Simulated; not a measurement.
Program: an electronic-structure code. Geometries: PBE0-D4/def2-TZVP. ΔE: electronic, gas phase. CCSD(T)/CBS is the MP2 limit (def2-TZVPP, def2-QZVPP) plus CCSD(T) − MP2 in def2-TZVPP, frozen cores. Functionals use def2-TZVPP. B3LYP here is the variant with VWN-RPA as its local correlation; programs differ in this. For Br outer-core shells are correlated without core-valence functions, which leaves a few kJ/mol of doubt a bond. Scalar relativity is left out up to krypton. One conformer a species, not always the lowest. Close contacts that the SMILES don't draw, and that count in the energies: Br···B 2.50 Å in `B[SiH](Cl)Br`.

`B[SiH](Cl)Br` + `CBNC` → `BN(C)BC` + `Cl[SiH2]Br`  (cleavage of the B–Si bond)

```csv
level,ΔE (kcal/mol)
B3LYP-D4,-28.5
ωB97X-V,-29.3
ωB97M-V,-29.2
PBE0,-25.3
B3LYP,-28.4
HF/def2-TZVPP,-36.9
MP2/def2-QZVPP,-30.8
CCSD/CBS(def2),-30.7
```

(1) What does CCSD(T)/CBS give? (An estimate is asked.)

Largest T1 diagnostic among the species: 0.011.

Answers

(1) The program gave: -29.5 kcal/mol. The listed levels differ from it by 1.0, 0.2, 0.3, 4.2, 1.1, -7.4, -1.3, -1.2 kcal/mol.

From PBE to PBE0 (25 % exact exchange), in def2-TZVPP and without D4, ΔE moves by −2.9 kcal/mol. In def2-TZVPP, CCSD(T) changes the Hartree–Fock value by +7.5 kcal/mol (the triples alone add +1.1 kcal/mol) and MP2 changes it by +6.2 kcal/mol.

CCSD(T)/CBS has its own doubt, a few kJ/mol and more with outer-core shells, so smaller differences from it don't rank the levels.

Wall times of runs on species here (5 to 14 atoms): PBE0-D4/def2-TZVPP single point (4 runs), 2.1 to 3.7 s each on 2 to 4 threads; B97M-V/def2-TZVPP single point (3 runs), 4.9 to 14 s each on 2 threads; PBE0-D4/def2-TZVP relaxation (4 runs), 13 to 40 s each on 2 to 4 threads; PBE0-D4/def2-TZVP vibrational analysis (3 runs), 38 s to 3.1 min each on 2 threads. They ran on Arm Neoverse V1 or Arm Neoverse V2 (where recorded). Some hosts were shared, and the program was a development build.
